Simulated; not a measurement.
Reactions of ClFGeH3In (`[F][In]([Cl])[GeH3]`).

Program: an electronic-structure code. Geometries: PBE0-D4/def2-TZVP. ΔE: electronic, gas phase. CCSD(T)/CBS is the MP2 limit (def2-TZVPP, def2-QZVPP) plus CCSD(T) − MP2 in def2-TZVPP, frozen cores. This one scheme is used for every species. Elements past krypton have def2 core potentials. For Ge, In outer-core shells are correlated without core-valence functions, which leaves a few kJ/mol of doubt a bond. Scalar relativity is left out up to krypton. Each species was taken in one conformer, which may not be the lowest.

Order these by ΔE at CCSD(T)/CBS, lowest first. (Estimate.)
A. `[F][In]([Cl])[GeH3]` + `O[SiH](F)F` → `F[SiH](F)[O][GeH3]` + `[F][InH][Cl]`
B. `[F][In]([Cl])[GeH3]` + `C[SiH2]C` → `C[SiH](C)[GeH3]` + `[F][InH][Cl]`
C. `[F][In]([Cl])[GeH3]` + `C1=CN1` → `[GeH3][N]1C=C1` + `[F][InH][Cl]`
D. `[F][In]([Cl])[GeH3]` + H–F → `[F][In]([F])[Cl]` + GeH₄

A (+6.9 kcal/mol), D (+9.4 kcal/mol), B (+12.3 kcal/mol), C (+19.8 kcal/mol).

Largest T1 diagnostic: 0.016, for `[F][In]([F])[Cl]`.

Wall times of runs on species here: PBE0-D4/def2-TZVP vibrational analysis (10 runs), 1.2 s to 3.6 min each. They ran on 2 to 4 threads of various Arm Neoverse processors (where recorded). Some shared hosts; development build.
